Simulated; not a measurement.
Species: Ra LXX. Configuration: [Ar] 3d1. All-electron calculation, Dirac Kohn-Sham, exchange-only PBE, spin-unpolarised, spherical densities, finite nucleus; open shells fill j = l - 1/2 first; Fermi nuclear charge, rms radius 5.7211 fm. Program: a radial shooting solver on a logarithmic mesh with Libxc functionals. Some entries of the table are withheld. Estimate them.

orbital  occ.  eigenvalue (eV)  <r> (bohr)
1s1/2       2        -109555.1     0.01457
2s1/2       2        -24579.45     0.06002
2p1/2       2        -23936.67     0.04884
2p3/2       4        -20817.34     0.05829
3s1/2       2        -9573.376      0.1487
3p1/2       2        -9323.494         (1)
3p3/2       4        -8507.934         (2)
3d3/2       1              (3)      0.1310
3d5/2       0              (4)      0.1354
4s1/2       0              (5)      0.2824
4p1/2       0        -4893.145      0.2747
4p3/2       0        -4579.502      0.2945

Answer. 
(1) 3p1/2 <r> (bohr): 0.1389
(2) 3p3/2 <r> (bohr): 0.1535
(3) 3d3/2 eigenvalue (eV): -8170.096
(4) 3d5/2 eigenvalue (eV): -7989.997
(5) 4s1/2 eigenvalue (eV): -5002.114

Time and hardware: the calculation behind this took 0.06 s (wall time) on one thread (processor not recorded).
